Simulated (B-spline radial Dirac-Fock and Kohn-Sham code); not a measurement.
These are calculated numbers from a B-spline atomic structure program; the model is Dirac-Fock energy differences between relaxed states, corrected for Breit and QED terms. Free atoms and ions in their tabulated ground configurations, energies from the vacuum level.

Q: Order these levels by binding energy, lowest first.
A. Pa³⁺ 2s
B. Cf⁷⁺ 2s
C. Hs³⁺ 2p1/2
D. Sg⁴⁺ 2p3/2
E. Pa⁺ 2p1/2
F. Fr⁵⁺ 2p1/2

A: F (17964.6 eV), E (20326.3 eV), A (21143.2 eV), D (23967.0 eV), B (26140.7 eV), C (33747.3 eV).
